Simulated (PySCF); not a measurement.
Field gradients from PBE0/pcSseg-1 densities (PySCF, non-relativistic) at GFN2-xTB geometries, isolated species, one conformer each; χzz is the principal value of largest magnitude, with Q(14N) = 0.02044 b, Q(17O) = −0.0256 b, Q(35Cl) = −0.0817 b. GFN2-xTB bond lengths can be off by several hundredths of an ångström, more for odd bonds, and the gradients follow them. These gradients aren't converged with respect to the basis.

(1) Rank these 14N sites by the size of the quadrupole coupling, smallest first.
A. The ammonium nitrogen of `CC(C)[NH2+]c1ccccc1`
B. N10 (nitrogen bridging silicon atoms) in `[O:1]=[CH:2][NH:3][SiH2:4][O:5][Si@H:6]1[CH:7]=[CH:8][SiH2:9][NH:10]1`
C. The nitrile nitrogen of `C=C(C)[C@@H]1C[SiH2][C@H]1C#N`
D. N6 (pyridine-type nitrogen) in `[CH3:1][CH2:2][CH2:3][n:4]1[n:5][n:6][c:7]([CH3:8])[c:9]1[C:10]#[N:11]`
E. The nitrile nitrogen of `CO[C@@H](C#N)[S@](=O)[O-]`
F. N5 (pyridine-type nitrogen) in `[CH3:1][S:2][c:3]1[n:4][n:5][c:6]([C:7]([F:8])([F:9])[F:10])[s:11]1`

(2) Rank these 17O sites by the size of the quadrupole coupling, smallest first.
A. O3 (ketone oxygen) in `[CH3:1][C:2](=[O:3])[c:4]1[o:5][c:6]([CH:7]=[O:8])[p:9][c:10]1[Cl:11]`
B. O3 (ester carbonyl oxygen) in `[CH3:1][C:2](=[O:3])[O:4][c:5]1[n:6][c:7]([C:8]#[N:9])[n:10][o:11]1`
C. The carbonyl oxygen of `C=C(Cl)C(=O)Cl`
D. O5 (siloxane oxygen) in `[O:1]=[CH:2][NH:3][SiH2:4][O:5][Si@H:6]1[CH:7]=[CH:8][SiH2:9][NH:10]1`

(3) These 35Cl couplings (χzz in MHz, η) are listed in rising order: (-81.58, 0.17); (-75.75, 0.10); (-65.60, 0.37). Assign them to: the aryl chlorine of `CC(=O)c1oc(C=O)pc1Cl`; the aryl chlorine of `O=Cc1cc(Cl)ccp1`; Cl6 (chlorine bonded to C) in `[CH2:1]=[C:2]([Cl:3])[C:4](=[O:5])[Cl:6]`.

Answers

(1) A (0.250 MHz), B (3.597 MHz), E (4.171 MHz), C (4.407 MHz), D (5.089 MHz), F (5.585 MHz).

(2) D (5.793 MHz), C (9.553 MHz), B (10.12 MHz), A (12.30 MHz).

(3) -81.58 MHz, η 0.17: the aryl chlorine of `CC(=O)c1oc(C=O)pc1Cl`; -75.75 MHz, η 0.10: the aryl chlorine of `O=Cc1cc(Cl)ccp1`; -65.60 MHz, η 0.37: Cl6 (chlorine bonded to C) in `[CH2:1]=[C:2]([Cl:3])[C:4](=[O:5])[Cl:6]`.

All sites together:

```tsv
nucleus	site	Vzz (au)	η	χzz (MHz)
14N	N10 (nitrogen bridging silicon atoms) in [O:1]=[CH:2][NH:3][SiH2:4][O:5][Si@H:6]1[CH:7]=[CH:8][SiH2:9][NH:10]1	-0.749	0.42	-3.597
14N	N5 (pyridine-type nitrogen) in [CH3:1][S:2][c:3]1[n:4][n:5][c:6]([C:7]([F:8])([F:9])[F:10])[s:11]1	-1.163	0.01	-5.585
14N	N6 (pyridine-type nitrogen) in [CH3:1][CH2:2][CH2:3][n:4]1[n:5][n:6][c:7]([CH3:8])[c:9]1[C:10]#[N:11]	-1.060	0.14	-5.089
14N	the nitrile nitrogen of CO[C@@H](C#N)[S@](=O)[O-]	-0.868	0.36	-4.171
14N	the ammonium nitrogen of CC(C)[NH2+]c1ccccc1	0.052	0.63	0.250
14N	the nitrile nitrogen of C=C(C)[C@@H]1C[SiH2][C@H]1C#N	-0.918	0.15	-4.407
17O	O3 (ester carbonyl oxygen) in [CH3:1][C:2](=[O:3])[O:4][c:5]1[n:6][c:7]([C:8]#[N:9])[n:10][o:11]1	-1.682	0.39	10.12
17O	O3 (ketone oxygen) in [CH3:1][C:2](=[O:3])[c:4]1[o:5][c:6]([CH:7]=[O:8])[p:9][c:10]1[Cl:11]	-2.045	0.46	12.30
17O	O5 (siloxane oxygen) in [O:1]=[CH:2][NH:3][SiH2:4][O:5][Si@H:6]1[CH:7]=[CH:8][SiH2:9][NH:10]1	0.963	0.39	-5.793
17O	the carbonyl oxygen of C=C(Cl)C(=O)Cl	-1.588	0.38	9.553
35Cl	the aryl chlorine of CC(=O)c1oc(C=O)pc1Cl	4.250	0.17	-81.58
35Cl	the aryl chlorine of O=Cc1cc(Cl)ccp1	3.946	0.10	-75.75
35Cl	Cl6 (chlorine bonded to C) in [CH2:1]=[C:2]([Cl:3])[C:4](=[O:5])[Cl:6]	3.418	0.37	-65.60
```

Time and hardware: 10 timed runs behind this (PBE0/pcSseg-1 NMR shielding; inputs of 8 to 24 atoms) took 20 s to 3.5 min of wall time each (median 95 s), on one thread of various Arm Neoverse and Intel Xeon processors (where recorded). Some hosts were shared, so the times are rough.
